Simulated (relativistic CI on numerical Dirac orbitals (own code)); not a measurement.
# Line list: Electric-dipole lines, Db⁴⁴⁺

Calculated at this level of theory: Dirac-Coulomb-Breit CI, separate exchange-only KLI orbitals for each configuration, model QED (radiative potential, 1s self-energy scaled to tabulated hydrogen-like ionisation energies), unscaled Slater integrals (own radial code, finite nucleus).

Configurations in the expansion (outside the closed core [Kr]): 4d10 4f14 5s, 4d10 4f14 5p, 4d10 4f14 5d, 4d10 4f13 5s2, 4d10 4f14 5f, 4d10 4f12 5s 5p2, 4d10 4f14 5g, 4d10 4f13 5s 5p, 4d10 4f13 5p2, 4d10 4f12 5s2 5p, 4d10 4f12 5s 5d2, 4d10 4f13 5p 5d, 4d10 4f14 6s, 4d10 4f13 5s 5d, 4d9 4f14 5s2, 4d10 4f12 5s2 5d. Levels of other configurations are missing.

```
λ vac (nm)                         Lower                          Upper   A (s⁻¹)  log gf  S velocity/length
    2.6401     4d10 4f13 5s2 2F°_7/2 [4]      4d9 4f14 5s2 2D_5/2 [101]  5.45e+12    0.53               0.82
    3.6658    4d10 4f13 5s 5p 4D_7/2 [6]   4d10 4f13 5s 5d 4F°_7/2 [58]  2.10e+12    0.53               1.00
    3.6829    4d10 4f13 5s 5p 4D_7/2 [6]   4d10 4f13 5s 5d 2H°_9/2 [57]  1.66e+12    0.53               1.02
    3.6957    4d10 4f13 5s 5p 2G_7/2 [8]   4d10 4f13 5s 5d 2G°_7/2 [65]  2.05e+12    0.53               1.00
    3.6967   4d10 4f13 5s 5p 4G_5/2 [11]   4d10 4f13 5s 5d 4H°_7/2 [74]  2.32e+12    0.58               1.02
    3.7019    4d10 4f13 5s 5p 2G_9/2 [7]   4d10 4f13 5s 5d 4G°_9/2 [64]  1.62e+12    0.52               1.00
    3.7019    4d10 4f13 5s 5p 2G_7/2 [8]   4d10 4f13 5s 5d 4G°_9/2 [64]  1.74e+12    0.55               1.03
    3.7070    4d10 4f13 5p2 2F°_7/2 [16]   4d10 4f13 5p 5d 2F_7/2 [132]  4.23e+12    0.84               0.95
    3.7096    4d10 4f13 5s 5p 4D_7/2 [6]   4d10 4f13 5s 5d 4P°_5/2 [56]  2.11e+12    0.42               1.02
    3.7117    4d10 4f13 5s 5p 2D_5/2 [9]   4d10 4f13 5s 5d 2F°_5/2 [63]  2.66e+12    0.52               1.00
    3.7285   4d10 4f13 5s 5p 2G_7/2 [12]   4d10 4f13 5s 5d 2H°_9/2 [81]  3.45e+12    0.86               1.02
    3.7319    4d10 4f13 5s 5p 2G_9/2 [7]  4d10 4f13 5s 5d 4H°_11/2 [62]  3.50e+12    0.94               1.03
    3.7322    4d10 4f13 5p2 2F°_7/2 [16]   4d10 4f13 5p 5d 2G_9/2 [131]  4.05e+12    0.93               0.97
    3.7353    4d10 4f13 5p2 2F°_5/2 [17]   4d10 4f13 5p 5d 4H_7/2 [153]  3.77e+12    0.80               0.97
    3.7401    4d10 4f13 5p2 2F°_7/2 [16]   4d10 4f13 5p 5d 2D_5/2 [130]  4.02e+12    0.70               0.97
    3.7813      4d10 4f14 5p 2P°_1/2 [2]       4d10 4f14 5d 2D_3/2 [10]  2.87e+12    0.39               1.02
    4.3481     4d10 4f13 5s2 2F°_7/2 [4]    4d10 4f13 5s 5p 2F_7/2 [25]  2.51e+12    0.75               1.01
    4.3504     4d10 4f13 5s2 2F°_5/2 [5]    4d10 4f13 5s 5p 2F_5/2 [33]  2.51e+12    0.63               1.01
    4.3518    4d10 4f13 5s 5p 4D_7/2 [6]     4d10 4f13 5p2 4F°_9/2 [36]  1.28e+12    0.56               1.00
    4.3814     4d10 4f13 5s2 2F°_5/2 [5]    4d10 4f13 5s 5p 2G_7/2 [32]  2.43e+12    0.75               1.01
    4.3869     4d10 4f13 5s2 2F°_7/2 [4]    4d10 4f13 5s 5p 2G_9/2 [24]  2.44e+12    0.85               1.01
    4.3995     4d10 4f13 5s2 2F°_7/2 [4]    4d10 4f13 5s 5p 2D_5/2 [23]  2.19e+12    0.58               0.96
    4.4060     4d10 4f13 5s2 2F°_5/2 [5]    4d10 4f13 5s 5p 2D_3/2 [31]  2.24e+12    0.42               0.96
    4.4326    4d10 4f13 5s 5p 2G_9/2 [7]    4d10 4f13 5p2 2H°_11/2 [38]  1.16e+12    0.61               1.01
    4.4628       4d10 4f14 5s 2S_1/2 [1]       4d10 4f14 5p 2P°_3/2 [3]  1.73e+12    0.32               0.99
    4.5097   4d10 4f13 5s 5p 2G_9/2 [24]   4d10 4f13 5p2 4G°_11/2 [159]  2.08e+12    0.88               1.00
    5.8337      4d10 4f14 5d 2D_3/2 [10]      4d10 4f14 5f 2F°_5/2 [34]  1.17e+12    0.55               1.01
    6.5641      4d10 4f14 5d 2D_5/2 [15]      4d10 4f14 5f 2F°_7/2 [35]  9.18e+11    0.68               1.01
    6.6700  4d10 4f13 5s 5p 4G_11/2 [18]  4d10 4f13 5s 5d 4H°_13/2 [84]  7.52e+11    0.85               1.01
    6.8817      4d10 4f14 5p 2P°_3/2 [3]       4d10 4f14 5d 2D_5/2 [15]  7.12e+11    0.48               1.00
```

Terms are leading LS components. Brackets give the number of a level in order of energy, since labels repeat. The list gives strong lines, with weight on those to low levels, among the lowest 200 of 1620 levels, so that lines to higher ones, which can be the strongest, are missing. Levels whose partners in the same complex of configurations lie outside the list can be far off, and so can their lines. Rates are taken at the computed energies, electric ones in the length gauge. A velocity-to-length ratio far from 1 marks an uncertain rate.

At this charge energies of transitions that change n are usually good to better than 1 %, and those within a shell (Δn = 0) to a few per cent.

LS names give the leading component of a level, which can be under half, so a name can repeat, a term be missing and a line seem to break the LS rules.

The run behind this needed 2.1 s on one thread (processor not recorded).
